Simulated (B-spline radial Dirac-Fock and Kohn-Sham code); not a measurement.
**Elastic scattering of 20 keV electrons by the free einsteinium atom**

Calculated with an atomic code on a B-spline grid, using relativistic (Dirac) partial waves in the static field of the Dirac-Fock atom with Furness-McCarthy exchange, without polarisation or absorption potentials.

| θ (°) | dσ/dΩ (a₀²/sr) | Sherman function |
| --- | --- | --- |
| 0 | 667 | 0.000 |
| 1 | 344 | 0.000 |
| 2 | 133 | 0.000 |
| 3 | 61.4 | 0.000 |
| 5 | 16.5 | 0.000 |
| 7 | 6.05 | 0.000 |
| 10 | 2.08 | 0.002 |
| 15 | 0.623 | 0.005 |
| 20 | 0.257 | 0.006 |
| 25 | 0.134 | -0.003 |
| 30 | 0.0805 | -0.019 |
| 40 | 0.0357 | -0.045 |
| 50 | 0.0188 | -0.011 |
| 60 | 0.0108 | 0.096 |
| 70 | 0.00664 | 0.221 |
| 80 | 0.00433 | 0.270 |
| 90 | 0.00313 | 0.148 |
| 100 | 0.00266 | -0.126 |
| 110 | 0.00269 | -0.373 |
| 120 | 0.00307 | -0.469 |
| 130 | 0.00363 | -0.444 |
| 140 | 0.00425 | -0.365 |
| 150 | 0.00483 | -0.271 |
| 160 | 0.00530 | -0.177 |
| 170 | 0.00560 | -0.087 |
| 180 | 0.00570 | 0.000 |

The total elastic cross section is 2.72 a₀², the first transport cross section 0.0809 a₀² and the second, weighted with (3/2) sin²θ, 0.136 a₀². The mean deflection is ⟨1 − cos θ⟩ = 0.0297, and 0.81 % of the collisions scatter beyond 90°.

On this grid of angles the cross section has a minimum near 100°.

Phase shifts modulo π (rad) for κ = −1 to −5: 0.924, -0.924, 1.055, 0.232, -0.363.
